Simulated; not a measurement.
Reactions of `CC(F)[SiH2][SiH3]`.

Calculated with an electronic-structure code (gas phase, PBE0-D4/def2-TZVP geometries, no zero-point term in ΔE). CCSD(T)/CBS adds triple-zeta CCSD(T) − MP2 to the extrapolated MP2 energy (def2 sets, frozen cores). This one scheme is used for every species. DFT in def2-TZVPP. For Se outer-core shells are correlated without core-valence functions, which leaves a few kJ/mol of doubt a bond. Scalar relativity is left out up to krypton. One conformer a species, not always the lowest.

| reaction | CCSD(T)/CBS(def2) (kcal/mol) |
| --- | --- |
| `CC(F)[SiH2][SiH3]` + `N[SiH2][SeH]` → `N[SiH2][Se][SiH3]` + `CC(F)[SiH3]` | -15.6 |
| `CC(F)[SiH2][SiH3]` + H₂ → `FC[SiH2][SiH3]` + CH₄ | -12.7 |
| `CC(F)[SiH2][SiH3]` + `SC1CO1` → `[SiH3]SC1CO1` + `CC(F)[SiH3]` | -13.4 |
| `CC(F)[SiH2][SiH3]` + `F[C]1(S)[NH][AlH]1` → `CS[C]1(F)[NH][AlH]1` + `FC[SiH2][SiH3]` | ? |
| `CC(F)[SiH2][SiH3]` + `C=O` → `O=C[SiH2][SiH3]` + `CCF` | -1.3 |

(1) Fill in the missing values. (Best estimate.)

Largest T1 diagnostic: 0.016, for `O=C[SiH2][SiH3]`.

Answers

(1) The program gave: `CC(F)[SiH2][SiH3]` + `F[C]1(S)[NH][AlH]1` → `CS[C]1(F)[NH][AlH]1` + `FC[SiH2][SiH3]`: +3.8 kcal/mol.

Wall times of runs on species here (2 to 14 atoms): PBE0-D4/def2-TZVPP single point (14 runs), 0.05 to 4.7 s each; PBE0-D4/def2-TZVP vibrational analysis (10 runs), 0.15 s to 5.2 min each. They ran on 2 to 4 threads of various AMD EPYC, Arm Neoverse and Intel Xeon processors (where recorded). Some hosts were shared, and the program was a development build.
